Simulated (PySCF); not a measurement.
Identify the unknown among the candidates.

All candidates are C3H11NSi2.

| technique | computed result |
| --- | --- |
| Polarisability | 101.1 au [CAM-B3LYP/def2-SVPD] |
| NMR, other nuclei | isotropic shieldings of nuclei other than C and H, by class: 250 (1 N), 367 (1 Si), 467 (1 Si) ppm [GIAO PBE0/pcSseg-1] |
| UV, first state | lowest singlet excitation: 6.03 eV (206 nm, f = 0.042) [TDDFT CAM-B3LYP/def2-SVPD] |
| Triplet | lowest triplet excitation (Tamm–Dancoff): 4.29 eV [TDA CAM-B3LYP/def2-SVPD] |
| 1H NMR | chemical shifts (computed TMS as zero) by class: 6.47 (1 H), 6.40 (1 H), 6.38 (1 H), 3.33 (3 H), 0.23 (3 H), 0.21 (2 H) ppm [GIAO PBE0/pcSseg-1] |
| 13C NMR | chemical shifts (computed TMS as zero) by class: 146.6 (1 C), 141.1 (1 C), 7.2 (1 C) ppm [GIAO PBE0/pcSseg-1] |
| Dipole | 1.41 D [CAM-B3LYP/def2-SVPD] |
| Rotational structure | rotational constants A, B, C: 2.415, 1.561, 1.348 GHz [GFN2-xTB] |
| UV, strongest line | among the 8 lowest singlet transitions: S7 at 7.30 eV (170 nm, f = 0.170) [TDDFT CAM-B3LYP/def2-SVPD] |

Electronic properties: PySCF, gas phase, density fitting. Levels stand in brackets. Geometry: GFN2-xTB, one conformer, isolated molecule. Each NMR value is the plain mean over a class of atoms that symmetry, rotation or inversion makes alike.

Question: Which candidate is it?
A. `N[Si@@H]([SiH3])C1CC1`
B. `C[Si@H]1CN[SiH2]C1`
C. `C=C[Si@@](C)(N)[SiH3]`
D. `CN[SiH2]/C=C/[SiH3]`

Answer: C. It is `C=C[Si@@](C)(N)[SiH3]`. Numbering: `[CH2:1]=[CH:2][Si@@:3]([CH3:4])([NH2:5])[SiH3:6]`. Its formula, C3H11NSi2, gives 1 degree of unsaturation: 0 rings and 1 π bond in the structure found. 3 carbons fall into 3 classes; from least to most shielded: alkene CH carbon [C2] (146.6 ppm), terminal =CH2 carbon [C1] (141.1 ppm), Si-methyl carbon [C4] (7.2 ppm). Hydrogen classes from least to most shielded: 1 H on a terminal =CH2 carbon, C1 (6.47 ppm), 1 H on an alkene CH carbon, C2 (6.40 ppm), 1 H on a terminal =CH2 carbon, C1 (6.38 ppm), 3 H on an SiH3 silicon, Si6 (3.33 ppm), 3 H on an Si-methyl carbon, C4 (0.23 ppm), 2 H on a silicon-bound nitrogen, N5 (0.21 ppm). The other shieldings belong to: 250 ppm, silicon-bound nitrogen [N5]; 367 ppm, four-coordinate silicon [Si3]; 467 ppm, SiH3 silicon [Si6]. The optimised geometry has point group C1 and is an asymmetric top.

The others, at the same levels:
- `CN[SiH2]/C=C/[SiH3]` fails: its computed 13C shifts are 158.2 (1 C), 151.5 (1 C), 32.4 (1 C) ppm, 1H shifts are 7.18 (1 H), 7.10 (1 H), 4.95 (2 H), 4.21 (3 H), 2.88 (3 H), -0.43 (1 H) ppm and lowest singlet excitation is 5.60 eV (221 nm, f = 0.007) (against 6.03 eV).
- `N[Si@@H]([SiH3])C1CC1` fails: its computed 13C shifts are 3.6 (1 C), 2.3 (1 C), -2.5 (1 C) ppm, 1H shifts are 5.53 (1 H), 3.31 (3 H), 0.75 (1 H), 0.62 (1 H), 0.61 (1 H), 0.19 (1 H), -0.28 (1 H), -0.29 (2 H) ppm and rotational constant A is 3.647 GHz (against 2.415 GHz).
- `C[Si@H]1CN[SiH2]C1` fails: its computed 13C shifts are 33.7 (1 C), -2.6 (1 C), -10.8 (1 C) ppm, 1H shifts are 5.07 (1 H), 5.05 (1 H), 4.65 (1 H), 3.07 (1 H), 2.50 (1 H), 0.31 (1 H), 0.17 (3 H), -0.23 (1 H), -0.24 (1 H) ppm and rotational constant A is 3.846 GHz (against 2.415 GHz).

Each candidate is one conformer, not necessarily the lowest. Dipoles, sizes and rotational constants follow the conformer. The torsions of the flexible species, by atom-mapped SMILES:
- `[CH2:1]=[CH:2][Si@@:3]([CH3:4])([NH2:5])[SiH3:6]`: C1–C2–Si3–C4 -142°, H–N5–Si3–C2 -51°, H–N5–Si3–C2 171°
- `[CH3:1][NH:2][SiH2:3]/[CH:4]=[CH:5]/[SiH3:6]`: C1–N2–Si3–C4 175°, N2–Si3–C4–C5 -22°
- `[NH2:1][Si@@H:2]([SiH3:3])[CH:4]1[CH2:5][CH2:6]1`: N1–Si2–C4–C5 -41°, H–N1–Si2–Si3 49°, H–N1–Si2–Si3 -172°

The conformers of `C[Si@H]1CN[SiH2]C1` aren't listed.

Wall times with 17 atoms in the input: PBE0/pcSseg-1 NMR shielding (4 runs), 20 to 54 s each; TDDFT CAM-B3LYP/def2-SVPD (2 runs), 30 to 85 s each. They ran on one thread of Arm Neoverse N1 or Intel Xeon Platinum 8375C (where recorded). This isn't a like-for-like benchmark. Some hosts were shared with other jobs, which can slow a run.
